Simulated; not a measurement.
A nudged elastic band was laid between two geometries of CH$_{7}$BFN (11 atoms, charge 0, multiplicity 1).

Level of theory: RKS PBE-D4/6-31G*.

```yaml
movable_images: 9
climbing_image: yes
spring: 5.0 eV/Å²
optimiser: quadratic models (default)
start_path: through a guess of the saddle point
force_threshold: 0.5 eV/Å
iteration_limit: 60
end_points: relaxed
```

Initial state:

```xyz
11
Properties=species:S:1:pos:R:3
B 0.011 -0.290 0.423
C -0.042 0.406 1.871
H -1.022 0.287 2.373
H 0.739 0.033 2.565
H 0.123 1.495 1.776
F 1.281 -0.300 -0.185
H -0.897 0.001 -0.350
N -0.250 -1.980 0.690
H -1.054 -2.344 0.165
H 0.596 -2.454 0.347
H -0.374 -2.221 1.682
```

Final state:

```xyz
11
Properties=species:S:1:pos:R:3
B -0.137 -0.788 -0.968
C -0.036 0.109 2.944
H -0.416 0.935 3.564
H 0.859 -0.319 3.421
H 0.216 0.487 1.942
F 0.347 0.383 -0.489
H -0.585 -0.819 -2.087
N -0.107 -1.932 -0.157
H -0.461 -2.832 -0.470
H 0.248 -1.926 0.798
H -0.817 -0.664 2.860
```

Q: Which bonds break or form, and what moves?

A: Bonds broken: B1–C2, N8–H11. Bonds formed: C2–H11. CH7BFN becomes BFH3N + CH4.

Q: Give the energies along the band, and the barrier.

A: The forces met the threshold. The highest image is number 4 of 0 to 10, 38.1 kcal/mol above the first end and 52.6 kcal/mol above the last; the last end lies 14.5 kcal/mol below the first. The threshold of 0.5 eV/Å is loose, so the images may lie well off the minimum-energy path. A structure lower than the first end lies on the path between it and the top, so the climb from that side starts below the end, which may itself be a saddle point or a shallow side well. Neighbouring images differ by up to 1.6 eV, so the band resolves the path poorly. The order of the stationary point at the top wasn't checked. The orbitals stay closed-shell, which can raise the energy where a bond breaks towards radicals; this wasn't checked here.

```tsv
image	path coordinate (Å)	energy (kcal/mol)	B1–C2 (Å)	N8–H11 (Å)	C2–H11 (Å)
0	0.00	0.0	1.61	1.03	2.65
1	0.60	-0.3	1.61	1.03	2.69
2	1.20	0.1	1.61	1.03	2.53
3	1.80	12.3	1.66	1.05	1.96
4	2.39	38.1	1.82	1.37	1.39
5	3.24	2.1	2.49	2.01	1.11
6	4.08	-11.8	2.99	2.49	1.10
7	4.92	-13.7	3.43	2.90	1.10
8	5.77	-13.9	3.66	3.00	1.10
9	6.61	-14.3	3.82	3.13	1.10
10	7.45	-14.5	4.01	3.35	1.10
```

Q: What is the geometry of the highest image?

A: 
```xyz
11
Properties=species:S:1:pos:R:3
B 0.055 -0.508 0.266
C -0.065 0.174 1.948
H -0.894 0.129 2.690
H 0.885 0.031 2.476
H -0.108 1.207 1.570
F 1.345 -0.260 -0.157
H -0.855 0.051 -0.314
N -0.297 -2.009 0.559
H -0.933 -2.504 -0.064
H 0.490 -2.598 0.844
H -0.514 -1.080 1.539
```

The band took 16 iterations and about 6 core-minutes.

Run time: 5.8 min on 1 thread of Arm Neoverse V1 (shared host), peak memory 0.12 GiB.
